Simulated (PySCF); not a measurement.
**Heteronuclear NMR**

Atoms are numbered as in `[CH3:1][O:2][C@@H:3]1[CH2:4][C@@H:5]([F:6])[C@H:7]2[O:8][C@@H:9]12`. Each H is labelled by its parent atom. Ha(C4) is cis to O2 on the ring; Hb(C4) is trans to O2 on the ring.

- structure optimised with GFN2-xTB
- GIAO PBE0/pcSseg-1 shieldings
- run in PySCF
- no solvent model, averaged over atoms made equivalent by symmetry, fast rotation or ring inversion, non-relativistic, one conformer

Question: Predict the ¹⁹F NMR data.

Answer: 
```json
{"atoms": "F6", "environment": "fluorine on an sp3 carbon", "σ (ppm)": "407.8", "δ (ppm)": "-207.4"}
```

Shieldings were converted by a linear fit to measured shifts: ¹⁹F (scatter 6.0 ppm rms, 7.0 ppm with the 5 outliers that the fit left out vs CFCl3, solution or neat liquid, with a term for F on sp3 carbon). Occasional misses reach two or three times the rms, and more in compound classes unlike the fitted ones.

On a 500 MHz spectrometer ¹⁹F resonates near 470.5 MHz, so 1 ppm is 470.5 Hz.

Question: Predict the ¹⁷O NMR data.

Answer: 
```tsv
atoms	environment	σ (ppm)	δ (ppm)
O2	ether oxygen	303.9	-10.1
O8	ether oxygen	310.9	-16.5
```

Shieldings were converted by a linear fit to measured shifts: ¹⁷O: δ = 266.70 − 0.911σ (rms 10.7 ppm, 155 shifts, 12.2 ppm with the 3 outliers that the fit left out vs liquid water, solution or neat liquid). A few per cent of atoms miss by over 2 rms, more outside the fitted compound classes.

On a 400 MHz spectrometer ¹⁷O resonates near 54.2 MHz, so 1 ppm is 54.2 Hz.

Timing: the PBE0/pcSseg-1 NMR shielding run behind this (18 atoms in its input) took 31 s of wall time on one thread of Arm Neoverse V1, with a peak memory of 0.87 GiB. The host was shared with other jobs, which can slow a run.
